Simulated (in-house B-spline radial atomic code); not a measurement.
# Binding energies in Ti³⁺

NIST's tabulated ground configuration is [Ar] 3d1; each binding energy is the energy of the ion with one electron taken from that subshell, relaxed, less that of the parent. Computed with an all-electron radial atomic-structure program (B-spline basis): Dirac-Hartree-Fock, average of configuration, Fermi nucleus of rms radius 3.5921 fm. Energies include first-order Breit, QED and recoil terms.

```csv
subshell,X-ray name,binding energy (eV),-ε (eV),relaxation (eV)
1s,K,5014,5053.5,33.0
2s,L1,612.4,623.6,10.8
2p1/2,L2,510.6,523.2,12.1
2p3/2,L3,505,517.3,12.0
3s,M1,109.9,111.6,1.7
3p1/2,M2,79.93,81.54,1.57
3p3/2,M3,79.25,80.81,1.55
3d,"M4,5",42.21,43.12,0.92
```

Relaxation = -ε minus the binding energy without Breit, QED and recoil terms.

Emission lines follow as differences of binding energies, with λ = 12398.42 eV·Å / E:

| line | holes | energy (eV) | wavelength (Å) |
| --- | --- | --- | --- |
| K-L3 | 1s → 2p3/2 | 4509.0 | 2.7497 |
| K-L2 | 1s → 2p1/2 | 4503.4 | 2.7531 |
| K-M3 | 1s → 3p3/2 | 4934.8 | 2.5125 |
| L1-M3 | 2s → 3p3/2 | 533.1 | 23.255 |
| L3-M1 | 2p3/2 → 3s | 395.1 | 31.38 |

Problem. What screening constant σ does Moseley's law, E = (3/4)·13.6057 eV·(Z - σ)², need for K-L3?

Solution. σ = 0.98.

Problem. What does it cost to remove both a 1s and a 3p3/2 electron?

Solution. 5119.7 eV, which is 26.5 eV more than the two single binding energies together.

Problem. What does it cost to remove both a 3p3/2 and a 3d electron?

Solution. 140.26 eV, which is 18.81 eV more than the two single binding energies together.

Problem. What does it cost to remove both a 3s and a 3p3/2 electron?

Solution. 207.84 eV, which is 18.68 eV more than the two single binding energies together.

Cost: 21 timed runs behind this took 0.55 to 1.3 s of wall time each (median 0.96 s), on one thread (processor not recorded).
